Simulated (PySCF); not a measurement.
NQR parameters of [W(CN)(CO)5]- (N#[C][W-](<-[C-]#[O+])(<-[C-]#[O+])(<-[C-]#[O+])(<-[C-]#[O+])<-[C-]#[O+], [C6NO5W]-)

Geometry:
```
atom   x (Å)   y (Å)   z (Å)
  W1   0.005  -0.004  -0.064
  C2  -0.019  -0.014   2.144
  N3  -0.035  -0.018   3.312
  C4   0.024   0.005  -2.081
  O5   0.035   0.010  -3.241
  C6   2.061  -0.001   0.002
  O7   3.211   0.002   0.030
  C8  -2.053  -0.007  -0.040
  O9  -3.203  -0.010  -0.039
 C10  -0.002   2.053  -0.003
 O11  -0.008   3.203   0.025
 C12   0.006  -2.061  -0.020
 O13   0.007  -3.211  -0.001
```

Total charge -1.

Level of theory for the field gradients with picture change: PBE0/pcSseg-1 (x2c-TZVPall-2c with s functions decontracted on W), two-component X2C with spin–orbit coupling (screened-nuclear two-electron part), gas phase, Gaussian nuclear model, PBE0-D3(BJ)/def2-SVP geometry (PySCF 2.14 with density-fitted X2C routines).

Quadrupole moments (barn): 17O -0.02558, 14N 0.02044.

(1) Give Vzz, the asymmetry η and eQq/h.

(2) What do the heavy atoms' gradients become without picture change?

Results:

(1) 
| nucleus | atoms | Vzz (au) | η | eQq/h (MHz) |
| --- | --- | --- | --- | --- |
| 17O | O7/O9/O11/O13 | -0.144 | 0.77 | 0.87 |
| 14N | N3 | -0.927 | 0.00 | -4.45 |

(2) 
```
atoms  with picture change  without
   W1               -0.916   -0.924
```

Vzz in au. Without picture change the untransformed operator acts on decoupled orbitals, whose amplitude near the nucleus is too large.

Cost: the PySCF run behind this (13 atoms in its input) took 17 min of wall time on one thread of Arm Neoverse V2, with a peak memory of 2.5 GiB. The host was shared, so the time is rough.
